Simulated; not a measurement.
Values are calculated unless marked as measured or tabulated.
Ionisation of neutral berkelium, [Rn] 5f9 7s2, to Bk+, [Rn] 5f9 7s1, under several functionals. Non-relativistic Kohn-Sham, spin-polarised, spherical densities, point nucleus; open shells are filled with parallel spins first (spin-orbit coupling, left out, can overturn this in heavy ions); a radial shooting solver on a logarithmic mesh with Libxc functionals.

functional,E(Bk) (hartree),Exc (hartree),IE (eV),-e(HOMO) (eV),<r> HOMO (bohr),IE error (eV)
exchange-only LDA,-29083.7262,-454.0769,4.378,2.562,4.870,-1.820
exchange-only B88,-29100.3753,-470.8514,4.487,2.639,4.896,-1.711
PBE,-29104.7108,-475.2351,5.200,3.218,4.774,-0.998
"LDA (Slater exchange, Perdew-Wang correlation)",-29094.0199,-464.4682,5.382,3.336,4.693,-0.816
RPBE,-29105.1804,-475.7107,5.174,3.178,4.828,-1.024
TASK exchange with Perdew-Wang LDA correlation,-29102.3316,-472.9179,4.538,3.316,5.207,-1.659
revPBE,-29105.0461,-475.5751,5.134,3.184,4.809,-1.064
BP86,-29107.2825,-477.8232,5.329,3.341,4.731,-0.869
AM05,-29094.2257,-464.6807,5.114,3.178,4.764,-1.084
"LDA (Slater exchange, VWN5 correlation)",-29094.0602,-464.5088,5.376,3.335,4.694,-0.822
B86b exchange with PBE correlation,-29106.1986,-476.7344,5.201,3.235,4.763,-0.997
"LDA (Slater exchange, Perdew-Zunger correlation)",-29094.0285,-464.4767,5.397,3.342,4.690,-0.801

NIST Atomic Spectra Database: 6.198 eV (measured). Closest: LDA (Slater exchange, Perdew-Zunger correlation). The Delta-SCF values span 1.02 eV, the total energies 23.56 hartree. The highest occupied level is 7s. Relativity is left out here, which matters for elements this heavy. Open shells are spherical and high-spin; term and fine-structure splittings are not resolved.

Run times: 24 timed runs behind this took 0.29 to 0.33 s of wall time each (median 0.3 s), on one thread (processor not recorded).
